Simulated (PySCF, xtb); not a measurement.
C2H2BF2N, SMILES B1(F)[C@@H](N=C1)F.

Harmonic wavenumbers (cm⁻¹) from GFN2-xTB in xtb 6.7.1 at its own minimum, in rising order: 166, 224, 311, 404, 546, 682, 828, 864, 968, 976, 1070, 1110, 1158, 1266, 1376, 1587, 2957, 3115.

**Question.** What does PBE-D3(BJ)/def2-SVP run with PySCF give at its own minimum? (The exact figures need the calculation; the answer reports its results.)

**Answer.** 154, 200, 368, 470, 578, 659, 797, 855, 919, 985, 1086, 1162, 1216, 1312, 1449, 1510, 3020, 3109. Paired by order, the mean absolute difference is 39 cm⁻¹ and the zero-point energies are 28.0 and 28.4 kcal/mol.
